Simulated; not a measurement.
Two isomers of C7H14: A = `C=C(C)CC(C)C`, B = `CC1(C)CCCC1`.

Program: an electronic-structure code. Geometries: PBE0-D4/def2-TZVP. ΔE: electronic, gas phase. CCSD(T)/CBS is the MP2 limit (def2-TZVPP, def2-QZVPP) plus CCSD(T) − MP2 in def2-TZVPP, frozen cores. Functionals use def2-TZVPP. B3LYP here is the variant with VWN-RPA as its local correlation; programs differ in this. Each species was taken in one conformer, which may not be the lowest.

A:

Z-matrix (Å, degrees):
```
C
C 1 1.495
H 1 1.094 2 111.2
H 1 1.095 2 110.3 3 -117.8
H 1 1.091 2 111.9 3 121.6
C 2 1.507 1 116.8 3 55.4
C 2 1.329 1 121.9 3 -124.6
C 6 1.533 2 114.3 1 -103.5
H 6 1.095 2 109.4 1 135.1
H 6 1.097 2 109.7 1 18.7
H 7 1.085 2 121.5 1 -178.6
H 7 1.084 2 121.6 1 1.3
C 8 1.521 6 110.1 2 -177.8
C 8 1.521 6 112.4 2 58.0
H 8 1.097 6 107.0 2 -60.2
H 13 1.093 8 111.5 6 56.6
H 13 1.095 8 110.7 6 -63.3
H 13 1.093 8 111.2 6 177.1
H 14 1.092 8 111.6 6 -60.3
H 14 1.095 8 110.9 6 60.3
H 14 1.093 8 110.8 6 179.7
```

B:

```xyz
21

C     1.040   -1.247   -0.532
C     0.271   -0.346    0.431
C     0.565   -0.758    1.863
C     0.601    1.127    0.165
C    -0.204    1.507   -1.083
C    -1.396    0.525   -1.122
C    -1.228   -0.374    0.108
H     0.750   -2.294   -0.400
H     2.117   -1.173   -0.356
H     0.856   -0.981   -1.576
H     1.632   -0.676    2.087
H     0.269   -1.796    2.044
H     0.023   -0.125    2.571
H     1.675    1.302    0.051
H     0.268    1.722    1.022
H     0.406    1.406   -1.983
H    -0.530    2.549   -1.048
H    -1.375   -0.068   -2.039
H    -2.358    1.042   -1.113
H    -1.605   -1.388   -0.047
H    -1.777    0.046    0.958
```

(1) Which is lower in electronic energy at CCSD(T)/CBS, and by how much? (Estimate.)

(2) Give E(B) − E(A) in kJ/mol with PBE0-D4, r2SCAN-D4, ωB97M-V, PBE-D4, BLYP-D4, HF/def2-TZVPP, B3LYP. (An estimate is asked.)

Largest T1 diagnostic: 0.009.

Answers

(1) The program gave: B, by 63.0 kJ/mol.

(2) The program gave: PBE0-D4 -73.0, r2SCAN-D4 -61.3, ωB97M-V -66.2, PBE-D4 -61.0, BLYP-D4 -37.3, HF/def2-TZVPP -45.2, B3LYP -41.2. None reverses the order clearly.

From PBE to PBE0 (25 % exact exchange), in def2-TZVPP and without D4, E(B) − E(A) moves by −12.9 kJ/mol. Leaving LDA and LC-ωPBE aside and taking each functional with its dispersion term where it has one, the values, not all of them listed here, spread over 43.4 kJ/mol, from PBE-QIDH to BLYP-D4. LDA lies −27.5 kJ/mol from PBE without D4.

Wall times of runs on species here (21 atoms): PBE-D4/def2-TZVPP single point (2 runs), 3.4 to 4.5 s each; r2SCAN-D4/def2-TZVPP single point (2 runs), 4.1 to 4.6 s each; LC-wPBE/def2-TZVPP single point (2 runs), 4.2 to 5.5 s each; B97M-V/def2-TZVPP single point (2 runs), 5.5 to 6.5 s each; MP2/def2-QZVPP single point (2 runs), 8 to 14 s each; CCSD(T)/def2-TZVPP single point (2 runs), 22 to 30 s each. They ran on one NVIDIA H100 GPU, with 2 threads of AMD EPYC 7R13. The hosts and some GPUs were shared, and the program was a development build.
